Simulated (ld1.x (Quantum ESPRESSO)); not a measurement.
## neptunium: variants of one RRKJ potential

Base potential:

ld1.x (Quantum ESPRESSO) 7.5 input, shortened:

```
&input
   title='Np', zed=93., rel=2, dft='PBE', iswitch=3,
   config='[Rn] 5f3 6d2 7s2 7p0', rel_dist='average'
 /
 &inputp
   pseudotype=2, tm=.false., rho0=0.005, lloc=1,
   nlcc=.false.
 /
4
6S  1  0   2.00   0.00  2.00  2.00  0.0
6D  3  2   2.00   0.00  2.50  2.50  0.0
5F  4  3   3.00   0.00  1.60  1.60  0.0
6P  2  1   6.00   0.00  1.70  1.70  0.0
 &test
   configts(1)='5f3 6s2 6p6 6d2 7s2 7p0'
 /
```

Open shells are filled in proportion to 2j + 1 (rel_dist='average').

Occupied shells without a wave of their own: 7s. They enter only through the test configuration that unscreens the potential.

Cutoffs, loose and tight: the cutoffs (Ry, on a coarse ladder) from which the occupation-weighted sum of valence levels, in a spherical-Bessel basis at the reference potential, stays within 10 and 1 mRy of its value at 400 Ry. They do not see the model core or the augmentation charge, which bear on the density cutoff. Test errors are all-electron minus pseudo excitation energies from the reference, over the configurations 5f4 6s2 6p6 6d1 7s2 7p0; 5f4 6s2 6p6 6d1 7s1 7p0; 5f4 6s2 6p6 6d1 7s0 7p0; 5f4 6s1 6p6 6d1 7s2 7p0; 5f5 6s2 6p6 6d1 7s0 7p0; 5f3 6s2 6p6 6d1 7s2 7p0; 5f4 6s2 6p6 6d1 7s1.5 7p0. A dash means not determined; rows that change the core or the reference have their own tests. The largest error is taken over the tests solved by every variant that gives reliable tests at all: 5f3 6s2 6p6 6d1 7s2 7p0; 5f4 6s1 6p6 6d1 7s2 7p0; 5f4 6s2 6p6 6d1 7s0 7p0; 5f4 6s2 6p6 6d1 7s1 7p0; 5f5 6s2 6p6 6d1 7s0 7p0.

Cutoffs are not given where the Bessel-basis levels miss the radial ones by over 6 mRy, ghosts where they miss by over 20 mRy; a channel whose overlap is not positive is not tested.

On the changes marked as counting shells twice: ld1.x takes every shell without a wave as core, so the model core holds the marked electrons as well and exchange and correlation see them twice. This cancels in the reference configuration, but the file is broken for other ones, and its errors say nothing about a proper core correction.

```csv
change,outcome,"cutoff, loose","cutoff, tight",bound ghosts,largest test error (meV)
base,"generated, misses its reference levels by 7.24 eV",–,–,not determined,-409
functional LDA (PZ),"generated, misses its reference levels by 7.32 eV",–,–,not determined,-415
wave 6d (bound): rc 2.50 bohr becomes 6d (bound): rc 3.20 bohr,"generated, misses its reference levels by 7.24 eV",–,–,not determined,-398
wave 5f (bound): rc 1.60 bohr becomes 5f (bound): rc 2.02 bohr,"generated, misses its reference levels by 7.24 eV",–,–,not determined,-300
wave 6p (bound): rc 1.70 bohr becomes 6p (bound): rc 1.22 bohr,"generated, misses its reference levels by 8.69 eV",–,–,not determined,"no test is counted, since the test run did not reproduce the reference configuration"
core correction a·sin(br)/r model core inside 1.06 bohr (7s counted twice),"generated, misses its reference levels by 7.24 eV",–,–,not determined,-968
wave 6s (bound): rc 2.00 bohr becomes 6s (bound): rc 2.50 bohr,"generated, misses its reference levels by 7.24 eV",–,–,not determined,-418
scalar-relativistic,generated,80 Ry,90 Ry,none,-443
"all radii scaled by about 0.87 (s 1.74, p 1.48, d 2.18, f 1.40 bohr)","generated, misses its reference levels by 7.46 eV",–,–,not determined,-1955
"core [Xe] 4f14 5d10 6s2, valence charge 13; reference 5f4 6p6 6d1 7s2 7p0; waves now 6p (bound): rc 2.45 bohr; 6d (bound): rc 2.80 bohr; 5f (bound): rc 1.80 bohr; 7s (bound): rc 3.30 bohr; local potential the s channel",generated,70 Ry,90 Ry,none,-741
type TM semilocal; scalar-relativistic; rho0 0,"generated, misses its reference levels by 0.69 eV",100 Ry,110 Ry,none,-1797
```

(1) What comes out with this change to the base: reference 5f4 6s2 6p6 6d1 7s2 7p0?

Answers

(1) outcome: generated, misses its reference levels by 6.91 eV; bound ghosts: not determined; largest test error (meV): -578 over the solved tests; 2 of 7 tests not solved or not reliable.

Timing: 12 timed runs behind this took 2.6 to 12 s of wall time each (median 3.5 s), on one thread (processor not recorded).
